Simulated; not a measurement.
Sn2+, 48 electrons, occupied as [Kr] 4d10 5s2.

Calculated with a radial shooting solver on a logarithmic mesh with Libxc functionals: non-relativistic Kohn-Sham, PBE, spin-polarised, spherical densities, point nucleus; relativity is left out, which matters for an element this heavy.

Energy parts (eV):
| part | energy |
|---|---|
| total | -163923.700 |
| kinetic | 163860.427 |
| electron-nucleus | -388935.211 |
| Hartree | 65510.348 |
| exchange-correlation | -4359.264 |

Orbitals (lengths in bohr, moments of r in powers of bohr; r(90%) holds 90 % of the orbital's charge):
\begin{tabular}{lrrrrr}
orbital & occ. & eigenvalue (eV) & <r^2> & r(90%) & <r> \\ \hline
1s & 2 & -27988.63 & 0.001238 & 0.0541 & 0.03042 \\
2s & 2 & -4144.236 & 0.02029 & 0.202 & 0.1314 \\
2p & 6 & -3877.866 & 0.01528 & 0.182 & 0.1121 \\
3s & 2 & -811.0684 & 0.1419 & 0.517 & 0.3526 \\
3p & 6 & -701.2531 & 0.1368 & 0.515 & 0.3436 \\
3d & 10 & -497.6331 & 0.1174 & 0.495 & 0.3147 \\
4s & 2 & -141.3701 & 0.8150 & 1.23 & 0.8488 \\
4p & 6 & -104.8652 & 0.9222 & 1.32 & 0.8986 \\
4d & 10 & -44.5129 & 1.384 & 1.68 & 1.082 \\
5s & 2 & -25.0477 & 5.932 & 3.33 & 2.296 \\
\end{tabular}

The highest occupied level is 5s at -25.048 eV. The electron density at the nucleus is 8.799e+04 e/bohr^3.

The run behind this took 0.31 s on one thread (processor not recorded).
